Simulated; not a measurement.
The Al1–H2 bond of AlH5O2 (SMILES O.[OH][AlH2]) is stretched (multiplicity 1, the rest rigid).
Geometry at rest (charge 0, multiplicity 1):
```xyz
8

Al     0.6369    -0.3381    -0.2165
H      1.1816    -1.6142     0.5474
H      1.6371     0.6731    -0.9246
O     -0.9788    -0.4324    -0.8683
H     -1.4064    -1.2539    -1.1093
O     -0.1270     0.9155     1.1627
H     -1.0434     0.9007     0.8291
H      0.1975     1.8242     1.1170
```

Correlated levels freeze the cores.

Codes used: unnamed code (Gaussian orbitals).

Energies above the point at 1.584 Å (the B3LYP-D3(BJ) bond length), FIC-MRCISD+Q on CASSCF(2,2)/cc-pV(T+d)Z (kcal/mol): 4.84 at 1.426 Å; 3.05 at 1.742 Å; 91.42 at 5.068 Å.

Q: Take the last value as the depth D of a Morse curve D(1 − e^(−a(R − R₀)))², fit a and R₀ to the two near points, and test it at 2.138 and 2.772 Å.

A: 
With D = 91.4, both near points (counted from the curve's value at 1.584 Å) are met by a = 1.29 Å⁻¹ and R₀ = 1.586 Å, so k = 2Da² = 305 kcal/(mol Å²). The curve then gives 23.8 and 56.2 kcal/mol; the level itself gives 23.9 and 59.0, so Morse is off by -0.1 and -2.8.

The program is a quantum-chemistry and plane-wave code.
